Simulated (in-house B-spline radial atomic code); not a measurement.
RPA and G0W0 for Cm IV (Cm3+), [Rn] 5f7, highest spin, as one setting changes: the radius of a hard wall (bohr). Start: PBE. A dash marks a level of low quasi-particle weight. Computed with an all-electron radial atomic-structure program (B-spline basis): all electrons, scalar-relativistic (spin-free one-electron X2C), finite nucleus, each spin shell either full or empty, empty states to l = 9 with an (l + 1/2)⁻⁴ tail; G0W0 by contour deformation at full frequency.

Without the two-electron picture change, the correlation of inner shells comes somewhat too large for so heavy an element.

| radius of a hard wall (bohr) | mean-field level (eV) | G0W0 level (eV) | RPA correlation (Eh) |
| --- | --- | --- | --- |
| 2 | 10.435 | - | -8.8548 |
| 2.5 | -15.846 | 5f up -25.426 | -8.7893 |
| 3 | -25.893 | 5f up -34.54 | -8.7714 |
| 3.5 | -29.822 | 5f up -37.86 | -8.7642 |
| 4 | ? | ? | ? |
| 5 | ? | ? | ? |
| 6 | -32.10 | 5f up -39.38 | -8.756 |
| 8 | -32.10 | 5f up -39.37 | -8.7537 |
| 12 | -32.10 | 5f up -39.37 | -8.7514 |

What belongs in the row for 4?

mean-field level (eV): -31.31; G0W0 level (eV): 5f up -38.98; RPA correlation (Eh): -8.7609.

What belongs in the row for 5?

mean-field level (eV): -32.02; G0W0 level (eV): 5f up -39.38; RPA correlation (Eh): -8.7579.

Time and hardware: 8 timed runs behind this took 14 to 19 s of wall time each (median 16 s), on one thread (processor not recorded).
